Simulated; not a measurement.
Ra30+, configuration [Kr] 4d9 4f12 5s1 (not the ground configuration).

Method: Dirac Kohn-Sham, LDA (Slater exchange, Perdew-Wang correlation), spin-unpolarised, spherical densities, finite nucleus; open shells fill j = l - 1/2 first; Fermi nuclear charge, rms radius 5.7211 fm; computed with a radial shooting solver on a logarithmic mesh with Libxc functionals.

Energy parts (hartree):
| part | energy |
|---|---|
| total | -24585.3589 |
| kinetic | 29478.8039 |
| electron-nucleus | -60892.0141 |
| Hartree | 7219.2606 |
| exchange-correlation | -391.4093 |

Orbitals (lengths in bohr, moments of r in powers of bohr):
1s1/2: occ. 2; eigenvalue (hartree) -3850.376; <1/r> 113.3; <r^4> 2.483e-07; <r> 0.01458; <r^2> 0.0002968; small-component weight 1.15e-01
2s1/2: occ. 2; eigenvalue (hartree) -735.0948; <1/r> 28.40; <r^4> 0.00003438; <r> 0.06048; <r^2> 0.004400; small-component weight 2.68e-02
2p1/2: occ. 2; eigenvalue (hartree) -709.9096; <1/r> 28.39; <r^4> 0.00001986; <r> 0.04921; <r^2> 0.003055; small-component weight 2.70e-02
2p3/2: occ. 4; eigenvalue (hartree) -596.9228; <1/r> 21.65; <r^4> 0.00003502; <r> 0.05888; <r^2> 0.004224; small-component weight 2.32e-02
3s1/2: occ. 2; eigenvalue (hartree) -207.3161; <1/r> 10.40; <r^4> 0.001219; <r> 0.1570; <r^2> 0.02836; small-component weight 9.17e-03
3p1/2: occ. 2; eigenvalue (hartree) -195.7609; <1/r> 10.32; <r^4> 0.001039; <r> 0.1477; <r^2> 0.02555; small-component weight 9.14e-03
3p3/2: occ. 4; eigenvalue (hartree) -169.9241; <1/r> 8.545; <r^4> 0.001569; <r> 0.1651; <r^2> 0.03168; small-component weight 8.03e-03
3d3/2: occ. 4; eigenvalue (hartree) -151.1105; <1/r> 8.450; <r^4> 0.001001; <r> 0.1427; <r^2> 0.02387; small-component weight 7.93e-03
3d5/2: occ. 6; eigenvalue (hartree) -145.7311; <1/r> 8.076; <r^4> 0.001129; <r> 0.1478; <r^2> 0.02551; small-component weight 7.64e-03
4s1/2: occ. 2; eigenvalue (hartree) -74.51032; <1/r> 4.534; <r^4> 0.02365; <r> 0.3380; <r^2> 0.1290; small-component weight 3.39e-03
4p1/2: occ. 2; eigenvalue (hartree) -69.33060; <1/r> 4.437; <r^4> 0.02397; <r> 0.3360; <r^2> 0.1284; small-component weight 3.30e-03
4p3/2: occ. 4; eigenvalue (hartree) -62.40984; <1/r> 3.832; <r^4> 0.03415; <r> 0.3686; <r^2> 0.1540; small-component weight 2.90e-03
4d3/2: occ. 4; eigenvalue (hartree) -54.00256; <1/r> 3.671; <r^4> 0.03479; <r> 0.3634; <r^2> 0.1517; small-component weight 2.72e-03
4d5/2: occ. 5; eigenvalue (hartree) -52.67119; <1/r> 3.544; <r^4> 0.03827; <r> 0.3729; <r^2> 0.1594; small-component weight 2.62e-03
4f5/2: occ. 6; eigenvalue (hartree) -41.72473; <1/r> 3.309; <r^4> 0.03583; <r> 0.3555; <r^2> 0.1460; small-component weight 2.32e-03
4f7/2: occ. 6; eigenvalue (hartree) -41.36942; <1/r> 3.263; <r^4> 0.03735; <r> 0.3598; <r^2> 0.1494; small-component weight 2.28e-03
5s1/2: occ. 1; eigenvalue (hartree) -36.38636; <1/r> 2.271; <r^4> 0.2858; <r> 0.6426; <r^2> 0.4601; small-component weight 1.39e-03

The highest occupied level is 5s1/2 at -990.12 eV. The density falls to 0.001 e/bohr^3 at r = 1.30 bohr. Summed over all electrons, <r^2> = 5.283 bohr^2, which gives a Langevin (diamagnetic) susceptibility term of -4.18 x 10^-6 cm^3/mol.

Run time: the calculation behind this took 0.15 s of wall time on one thread (processor not recorded).
